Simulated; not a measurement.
Results of a calculation; reference values are marked as such.
All-electron atom: Pt+ in [Xe] 4f14 5d9.

Code: a radial shooting solver on a logarithmic mesh with Libxc functionals. Model: Dirac Kohn-Sham, HCTH/407, spin-unpolarised, spherical densities, finite nucleus; open shells are shared between the two j in proportion to 2j + 1; Fermi nuclear charge, rms radius 5.427 fm.

Energy parts (hartree):
| part | energy |
|---|---|
| total | -18453.1325 |
| kinetic | 21095.1835 |
| electron-nucleus | -46359.2128 |
| Hartree | 7178.8522 |
| exchange-correlation | -367.9554 |

Orbitals (lengths in bohr, moments of r in powers of bohr):
orbital	occ.	eigenvalue (hartree)	<r>
1s1/2	2	-2876.071	0.01716
2s1/2	2	-505.5623	0.07171
2p1/2	2	-484.8696	0.05906
2p3/2	4	-421.3439	0.06748
3s1/2	2	-119.0555	0.1866
3p1/2	2	-109.7113	0.1767
3p3/2	4	-95.73619	0.1922
3d3/2	4	-80.09637	0.1675
3d5/2	6	-77.07787	0.1722
4s1/2	2	-25.84900	0.4148
4p1/2	2	-21.87221	0.4175
4p3/2	4	-18.53691	0.4514
4d3/2	4	-11.99975	0.4609
4d5/2	6	-11.37786	0.4721
5s1/2	2	-4.05667	0.9526
4f5/2	6	-3.00670	0.5105
4f7/2	8	-2.87848	0.5177
5p1/2	2	-2.78500	1.033
5p3/2	4	-2.23335	1.133
5d3/2	3.6	-0.56717	1.591
5d5/2	5.4	-0.51554	1.662

The highest occupied level is 5d5/2 at -14.029 eV. The electron density at the nucleus is 1.972e+06 e/bohr^3. Summed over all electrons, <r^2> = 48.45 bohr^2, which gives a Langevin (diamagnetic) susceptibility term of -38.4 x 10^-6 cm^3/mol. For comparison, the ionisation energy in NIST's Atomic Spectra Database is 18.6 eV (measured). In exact Kohn-Sham theory the highest level is minus the ionisation energy, but local and semilocal functionals leave it too shallow, through self-interaction and a potential that decays too fast; potentials with the right tail come closer. The density falls to 0.001 e/bohr^3 at r = 3.85 bohr.

Beside tabulated values, note that spin-unpolarised runs miss the spin-polarisation part of the exchange energy of open shells.

Timing: the run behind this took 0.23 s of wall time on one thread (processor not recorded).
